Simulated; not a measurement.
Trial structure: C2H8Al2 (intended: SMILES [CH3][AlH][CH2][AlH2]), torsions set: C1-Al2-C3-Al4 = 0 deg, H5-C1-Al2-C3 = 0 deg, Al2-C3-Al4-H11 = -120 deg.

```xyz
12

C      0.6525     1.7215     0.5763
Al     1.2871    -0.1461     0.3092
C      0.0235    -1.5325    -0.3544
Al    -1.7633    -0.7030    -0.6395
H     -0.4208     1.7904     0.3045
H      1.2429     2.4061    -0.0668
H      0.7853     2.0069     1.6400
H      2.8012    -0.5329     0.6352
H     -0.0596    -2.3484     0.3925
H      0.3976    -1.9438    -1.3142
H     -3.0318    -1.2444     0.1647
H     -1.9145     0.5261    -1.6475
```
Charge 0, spin multiplicity 1.

Level of theory: PBE0/def2-TZVP, restricted as run.

After 43 energy evaluations the energy has fallen by 4.92 kcal/mol and the intended bonds are there. The end point (C1): minimum. The set torsions now read -90, 4, -91°.

Final geometry:
Bond lengths (Å): C1–Al2 1.954, C1–H5 1.093, C1–H6 1.096, C1–H7 1.095, Al2–C3 1.944, Al2–H8 1.594, C3–Al4 1.934, C3–H9 1.097, C3–H10 1.098, Al4–H11 1.590, Al4–H12 1.591; angles (°): Al2–C1–H5 113.5, Al2–C1–H6 110.6, Al2–C1–H7 110.8, H5–C1–H6 107.7, H5–C1–H7 107.9, H6–C1–H7 106.0, C1–Al2–C3 122.0, C1–Al2–H8 119.5, C3–Al2–H8 118.5, Al2–C3–Al4 118.5, Al2–C3–H9 106.7, Al2–C3–H10 106.9, Al4–C3–H9 107.4, Al4–C3–H10 107.2, H9–C3–H10 110.0, C3–Al4–H11 120.6, C3–Al4–H12 120.0, H11–Al4–H12 119.4.

Bonds are judged by distance (1.2 times the sum of covalent radii, 1.32 for bridging hydrogen, 1.5 where pieces are held stiffly; atoms across a flat four-ring of two O, N, S or halogen bridges, and doubly bridged s-block atoms, are not joined).
